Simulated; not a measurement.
Consider the redistribution: `[SiH3]C1=CS1` + `N[Si](N)(F)F` → `N[SiH2]C1=CS1` + `N[SiH](F)F`.

Isolated molecules relaxed with PBE0-D4/def2-TZVP; ΔE leaves out vibrations. CBS: MP2 limit from def2 TZ/QZ plus the TZ coupled-cluster correction, frozen cores. This one scheme is used for every species. DFT in def2-TZVPP. B3LYP here is the variant with VWN-RPA as its local correlation; programs differ in this. Each species was taken in one conformer, which may not be the lowest.

`[SiH3]C1=CS1`:

Cartesian coordinates in Å:
```
Si 0.122 1.282 -0.090
C -0.106 -0.534 -0.008
C 0.086 -1.754 0.335
S -1.287 -1.791 -0.807
H 1.251 1.661 0.796
H 0.412 1.658 -1.495
H -1.133 1.936 0.353
H 0.655 -2.459 0.917
```

`N[Si](N)(F)F`:

Z-matrix (Å, degrees):
```
Si
N 1 1.684
F 1 1.591 2 116.6
N 1 1.684 2 110.3 3 119.5
F 1 1.591 2 104.9 3 -114.2
H 2 1.005 1 121.6 3 -69.2
H 2 1.006 1 121.5 3 85.8
H 4 1.005 1 121.6 2 50.3
H 4 1.006 1 121.5 2 -154.7
```

`N[SiH2]C1=CS1`:

Z-matrix (Å, degrees):
```
Si
C 1 1.844
N 1 1.707 2 115.2
H 1 1.482 2 105.8 3 -120.7
H 1 1.482 2 105.8 3 120.7
S 2 1.907 1 133.1 3 180.0
C 2 1.281 1 162.1 3 -0.0
H 3 1.006 1 121.3 2 -75.6
H 3 1.006 1 121.3 2 75.6
H 7 1.077 2 148.0 1 0.0
```

`N[SiH](F)F`:

```xyz
7

N     0.515   -0.730   -0.555
Si   -0.348    0.471    0.250
F    -1.823   -0.059    0.490
F     0.195    0.818    1.704
H     1.358   -0.520   -1.062
H     0.450   -1.703   -0.307
H    -0.347    1.723   -0.520
```

| level | ΔE (kcal/mol) | difference from CCSD(T)/CBS |
| --- | --- | --- |
| PBE-D4 | 6.1 | 0.0 |
| r2SCAN-D4 | 6.7 | 0.6 |
| PBE0-D4 | 6.6 | 0.5 |
| B3LYP-D4 | 6.3 | 0.2 |
| ωB97X-V | 6.4 | 0.3 |
| ωB97M-V | 6.4 | 0.3 |
| B2PLYP | 5.8 | -0.3 |
| PBE | 5.8 | -0.3 |
| r2SCAN | 6.7 | 0.6 |
| PBE0 | 6.4 | 0.3 |
| B3LYP | 5.9 | -0.2 |
| HF/def2-TZVPP | 6.5 | 0.4 |
| MP2/def2-TZVPP | 5.6 | -0.5 |
| SCS-MP2/def2-TZVPP | 5.5 | -0.6 |
| CCSD/def2-TZVPP | 6.5 | 0.4 |
| CCSD(T)/def2-TZVPP | 6.3 | 0.2 |
| HF/def2-QZVPP | 6.3 | 0.2 |
| MP2/def2-QZVPP | 5.4 | -0.7 |
| SCS-MP2/def2-QZVPP | 5.4 | -0.7 |
| HF/CBS(def2) | 6.3 | 0.2 |
| MP2/CBS(def2) | 5.3 | -0.8 |
| CCSD/CBS(def2) | 6.2 | 0.1 |
| CCSD(T)/CBS | 6.1 | 0 |

Largest T1 diagnostic among the species: 0.013.

CCSD(T)/CBS has its own doubt, a few kJ/mol and more with outer-core shells, so smaller differences from it don't rank the levels.

Wall-clock times of runs on species here (7 to 10 atoms): PBE-D4/def2-TZVPP single point (4 runs), 2.4 to 11 s each on 2 to 4 threads; B3LYP-D4/def2-TZVPP single point (4 runs), 4 to 19 s each on 2 to 4 threads; CCSD(T)/def2-QZVPP single point, 6 s on one NVIDIA H100 GPU, with 2 threads; wB97M-V/def2-TZVPP single point (4 runs), 10 to 32 s each on 2 to 4 threads; PBE0-D4/def2-TZVP relaxation (4 runs), 30 s to 1.8 min each on 2 to 4 threads; PBE0-D4/def2-TZVP vibrational analysis (3 runs), 71 s to 6.4 min each on 2 to 4 threads. They ran on various AMD EPYC and Arm Neoverse processors. The hosts and some GPUs were shared with other jobs. The program was a development build.
